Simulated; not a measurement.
Reactions of FH8NSi3, SMILES `N[SiH](F)[SiH2][SiH3]`.

Isolated molecules relaxed with PBE0-D4/def2-TZVP; ΔE leaves out vibrations. CCSD(T)/CBS is the MP2 limit (def2-TZVPP, def2-QZVPP) plus CCSD(T) − MP2 in def2-TZVPP, frozen cores. This one scheme is used for every species. Functionals use def2-TZVPP. B3LYP here is the variant with VWN-RPA as its local correlation; programs differ in this. For Ge outer-core shells are correlated without core-valence functions, which leaves a few kJ/mol of doubt a bond. Scalar relativity is left out up to krypton. Each species was taken in one conformer, which may not be the lowest.

```json
{"reaction": "`N[SiH](F)[SiH2][SiH3]` + H₂ → `N[SiH2]F` + `[SiH3][SiH3]`", "CCSD(T)/CBS(def2) (eV)": "-0.24"}
{"reaction": "`N[SiH](F)[SiH2][SiH3]` + `O[SiH2]S` → `O[SiH](S)[SiH2][SiH3]` + `N[SiH2]F`", "CCSD(T)/CBS(def2) (eV)": "?"}
{"reaction": "`N[SiH](F)[SiH2][SiH3]` → `F[SiH2]N([SiH3])[SiH3]`", "CCSD(T)/CBS(def2) (eV)": "-1.11"}
{"reaction": "`N[SiH](F)[SiH2][SiH3]` + `[NH2][GeH2][NH2]` → `[NH2][GeH2][NH][SiH](N)F` + `[SiH3][SiH3]`", "CCSD(T)/CBS(def2) (eV)": "-1.00"}
{"reaction": "`N[SiH](F)[SiH2][SiH3]` → `N[SiH2][SiH](F)[SiH3]`", "CCSD(T)/CBS(def2) (eV)": "0.46"}
{"reaction": "`N[SiH](F)[SiH2][SiH3]` + CH₃SH → `CS[SiH2][SiH3]` + `N[SiH2]F`", "CCSD(T)/CBS(def2) (eV)": "-0.63"}
{"reaction": "`N[SiH](F)[SiH2][SiH3]` + `BO[SiH2]N` → `N[SiH2]O[SiH](N)F` + `B[SiH2][SiH3]`", "CCSD(T)/CBS(def2) (eV)": "0.14"}
{"reaction": "`N[SiH](F)[SiH2][SiH3]` + `[CH3][AlH][OH]` → `[CH3][AlH][O][SiH2][SiH3]` + `N[SiH2]F`", "CCSD(T)/CBS(def2) (eV)": "?"}
{"reaction": "`N[SiH](F)[SiH2][SiH3]` + H₂O → `O[SiH](F)[SiH2][SiH3]` + NH₃", "CCSD(T)/CBS(def2) (eV)": "?"}
{"reaction": "`N[SiH](F)[SiH2][SiH3]` + `[NH2][GeH3]` → `[SiH3][SiH2][NH][GeH3]` + `N[SiH2]F`", "CCSD(T)/CBS(def2) (eV)": "-0.57"}
```

(1) Fill in the missing values. (An estimate is asked.)

Largest T1 diagnostic: 0.014, for `B[SiH2][SiH3]`.

Results:

(1) The calculation gave: `N[SiH](F)[SiH2][SiH3]` + `O[SiH2]S` → `O[SiH](S)[SiH2][SiH3]` + `N[SiH2]F`: -0.04 eV; `N[SiH](F)[SiH2][SiH3]` + `[CH3][AlH][OH]` → `[CH3][AlH][O][SiH2][SiH3]` + `N[SiH2]F`: -1.08 eV; `N[SiH](F)[SiH2][SiH3]` + H₂O → `O[SiH](F)[SiH2][SiH3]` + NH₃: -0.38 eV.

Wall-clock times of runs on species here (2 to 14 atoms): PBE0-D4/def2-TZVPP single point (22 runs), 0.05 to 6 s each on 2 to 4 threads, plus one NVIDIA H100 GPU for 2 of the runs; MP2/def2-QZVPP single point (18 runs), 4.7 to 41 s each on 2 to 4 threads, plus one NVIDIA H100 GPU for 2 of the runs; PBE0-D4/def2-TZVP relaxation (22 runs), 0.15 s to 2.8 min each on 2 to 4 threads, plus one NVIDIA H100 GPU for 2 of the runs; PBE0-D4/def2-TZVP vibrational analysis (16 runs), 0.15 s to 3.6 min each on 2 to 4 threads. They ran on various AMD EPYC, Arm Neoverse and Intel Xeon processors (where recorded). Some hosts and some GPUs were shared with other jobs. The program was a development build.
